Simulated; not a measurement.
The structure below was handed to an optimiser as a first guess. C2H8F2Si2 (intended: SMILES C[Si](C)(F)[SiH2]F), positions of C1 and F4 exchanged.

```xyz
14

C      0.2136     0.1873    -2.2038
Si    -0.0475     0.0478    -0.5440
C     -0.8873    -1.5784    -0.1787
F     -1.1291     1.4531     0.0379
Si     1.9089     0.1273     0.5277
F      2.8853    -1.1445     0.0063
H     -0.6278     2.4189    -0.1779
H     -2.1024     1.4144    -0.4927
H     -1.2992     1.3605     1.1303
H     -0.2425    -2.4127    -0.5234
H     -1.0572    -1.6692     0.9138
H     -1.8606    -1.6190    -0.7094
H      2.5712     1.4080     0.2398
H      1.6745     0.0066     1.9741
```
Charge 0, spin multiplicity 1.

Q: What does the optimisation end at, by PBE0/def2-TZVP, restricted as run?

A: After 99 energy evaluations the energy has fallen by 14.06 eV and it ends as a complex of C2H5FSi2 + FH + H2 (closest contact C1···H8 1.9 Å). Against the start: No longer counted as bonds: Si2–F4 (1.87 → 3.13 Å), Si2–Si5 (2.23 → 3.32 Å). Newly counted as bonds: C1–Si5 (3.22 → 1.81 Å), F4–H8 (1.11 → 0.95 Å), H7–H9 (1.81 → 0.75 Å). The end point (C1): minimum of the loosely bound pieces.

Final geometry:
```xyz
14

C      1.1123     0.0217    -0.4641
Si    -0.0347    -1.0049     0.0655
C     -1.7341    -1.7154    -0.1470
F     -1.0883     1.8869    -0.5137
Si     2.8218     0.6140    -0.4452
F      3.8336    -0.4931    -1.0129
H     -2.1887     1.2336     1.7174
H     -0.2877     1.3771    -0.4969
H     -2.4565     0.8498     2.3012
H     -1.7175    -2.4717    -0.9332
H     -2.0947    -2.1549     0.7821
H     -2.3824    -0.8868    -0.4420
H      2.9325     1.7963    -1.3347
H      3.2842     0.9477     0.9234
```

Another start of this set ends 6.19 eV lower at this level (the intended structure, SMILES C[Si](C)(F)[SiH2]F; C1). Distances between the pieces and their soft modes are only loosely converged. Bonds are judged by distance (1.2 times the sum of covalent radii, 1.32 for bridging hydrogen, 1.5 where pieces are held stiffly; atoms across a flat four-ring of two O, N, S or halogen bridges, and doubly bridged s-block atoms, are not joined).
